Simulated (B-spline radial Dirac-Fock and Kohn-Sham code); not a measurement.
Calculated with a radial B-spline solver, using Dirac-Fock energy differences between relaxed states, corrected for Breit and QED terms. Free neutral atoms.

Question: Order these X-ray lines by photon energy, lowest first.
A. Bi Lβ6
B. Rn Lβ2
C. Sm Lγ2
D. Os Lα2
E. Ac Lα1
F. W Lℓ

Answer: F (7379.7 eV), C (7457.1 eV), D (8840.1 eV), A (12472.6 eV), E (12649.1 eV), B (14075.5 eV).
